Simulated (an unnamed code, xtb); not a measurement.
PBE against PBE0 for CH10Si3 (SMILES C[SiH]([SiH3])[SiH3]), multiplicity 1. Each level is taken at its own relaxed geometries (xtb for GFN2-xTB; the unnamed code for the rest; where no basis is named, def2-TZVP; DFT functionals carry a dispersion term only where D3 is named).

The structure compared is the lowest at PBE0 among those that both levels reach and that pass the checks made (modes over 15 cm⁻¹, clear bonding, no singlet with degenerate open orbitals and, where defined, T1 under 0.022 for singlets or 0.03 for open shells and <S²> within 0.1 of the pure value). Its geometry at PBE0:

```xyz
14

C      0.1388     1.8435    -0.6574
Si    -0.0526     0.3574     0.4857
Si    -1.9462    -0.9066    -0.0713
Si     1.8451    -1.0166     0.4206
H     -0.7420     2.4872    -0.6037
H      1.0119     2.4363    -0.3760
H      0.2641     1.5239    -1.6942
H     -0.2217     0.8269     1.8937
H     -3.1817    -0.0765    -0.0068
H     -1.8228    -1.4416    -1.4559
H     -2.1033    -2.0560     0.8611
H      1.6935    -2.1661     1.3537
H      3.0685    -0.2578     0.8041
H      2.0485    -1.5539    -0.9536
```
Charge 0, spin multiplicity 1.

```
quantity                               GFN2-xTB    PBE   PBE0  PBE − PBE0
-------------------------------------  --------  -----  -----  ----------
mean C–H bond (Å)                         1.087  1.099  1.092      +0.007
mean C–Si bond (Å)                        1.911  1.897  1.885      +0.012
mean Si–H bond (Å)                        1.468  1.499  1.490      +0.009
mean Si–Si bond (Å)                       2.323  2.352  2.344      +0.009
highest mode (cm⁻¹)                        3032   3060   3140         -80
harmonic zero-point energy (kcal/mol)     57.83  57.91  59.68       -1.77
```

The ab initio and DFT runs are restricted. Only some starts were tried; other isomers or loose complexes may lie lower. Modes are matched by rank, not by symmetry. 

PBE0 is itself an approximate functional, so these are differences between two approximations. Differences are taken before rounding.
Bonds are judged by distance (1.2 times the sum of covalent radii, 1.32 for bridging hydrogen, 1.5 where pieces are held stiffly; atoms across a flat four-ring of two O, N, S or halogen bridges, and doubly bridged s-block atoms, are not joined).
